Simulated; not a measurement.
Reaction (ligand exchange at a Ge–C bond): `C[CH2][GeH2][CH3]` + `C[SiH2]O` → `C[SiH2][O][GeH2][CH3]` + ethane

Program: an electronic-structure code. Geometries: PBE0-D4/def2-TZVP. ΔE: electronic, gas phase. CBS: MP2 limit from def2 TZ/QZ plus the TZ coupled-cluster correction, frozen cores. This one scheme is used for every species. DFT in def2-TZVPP. For Ge outer-core shells are correlated without core-valence functions, which leaves a few kJ/mol of doubt a bond. Scalar relativity is left out up to krypton. Each species was taken in one conformer, which may not be the lowest.

`C[CH2][GeH2][CH3]`:

```xyz
14

C     1.626   -0.651    0.584
C     1.026    0.718    0.294
Ge   -0.936    0.715    0.280
C    -1.619   -0.496   -1.096
H     1.331   -1.388   -0.166
H     2.720   -0.617    0.593
H     1.304   -1.030    1.558
H     1.366    1.092   -0.677
H     1.354    1.449    1.039
H    -1.452    0.260    1.664
H    -1.462    2.144    0.019
H    -1.287   -1.518   -0.905
H    -1.260   -0.192   -2.080
H    -2.710   -0.486   -1.107
```

`C[SiH2]O`:

```xyz
9

C     1.129   -0.289    0.135
Si   -0.512    0.506   -0.249
O    -1.758   -0.577   -0.247
H     1.931    0.453    0.079
H     1.352   -1.087   -0.576
H     1.141   -0.715    1.142
H    -0.506    1.080   -1.617
H    -0.765    1.593    0.741
H    -2.012   -0.963    0.592
```

`C[SiH2][O][GeH2][CH3]`:

```xyz
15

C    -1.444   -0.193   -1.638
Si   -1.472   -1.142   -0.032
O    -0.049   -1.028    0.766
Ge    0.832    0.333    1.502
C     2.182    0.914    0.233
H    -0.640   -0.546   -2.289
H    -2.391   -0.318   -2.171
H    -1.300    0.877   -1.464
H    -2.583   -0.616    0.816
H    -1.717   -2.584   -0.296
H     1.445   -0.220    2.799
H    -0.189    1.448    1.812
H     1.707    1.279   -0.678
H     2.787    1.717    0.659
H     2.834    0.078   -0.019
```

`CC`:

```xyz
8

C     0.209   -0.359   -0.635
C    -0.209    0.359    0.635
H    -0.645   -0.834   -1.124
H     0.657    0.330   -1.355
H     0.944   -1.141   -0.429
H     0.645    0.834    1.124
H    -0.657   -0.330    1.355
H    -0.944    1.141    0.429
```

```csv
level,ΔE (kJ/mol)
B2PLYP,-70.0
HF/def2-TZVPP,-86.3
```

(1) What does CCSD(T)/CBS give? (An estimate is asked.)

Largest T1 diagnostic among the species: 0.011.

## Answers

(1) The program gave: -63.6 kJ/mol. The listed levels differ from it by -6.4, -22.7 kJ/mol.

In def2-TZVPP, CCSD(T) changes the Hartree–Fock value by +20.3 kJ/mol (the triples alone add +1.5 kJ/mol) and MP2 changes it by +21.6 kJ/mol.

CCSD(T)/CBS has its own doubt, a few kJ/mol and more with outer-core shells, so smaller differences from it don't rank the levels.

Wall-clock times of runs on species here (8 to 15 atoms): PBE0-D4/def2-TZVPP single point (4 runs), 0.65 to 6 s each on 2 to 4 threads, plus one NVIDIA H100 GPU for one of the runs; PBE0-D4/def2-TZVP relaxation (4 runs), 2.7 to 85 s each on 2 to 4 threads, plus one NVIDIA H100 GPU for one of the runs; CCSD(T)/def2-TZVPP single point (4 runs), 6 to 72 s each on 2 to 4 threads, plus one NVIDIA H100 GPU for one of the runs; PBE0-D4/def2-TZVP vibrational analysis (3 runs), 20 s to 2.5 min each on 2 to 4 threads. The processor was AMD EPYC 7R13 (where recorded). Some hosts and some GPUs were shared, so the times are rough. The program was a development build.
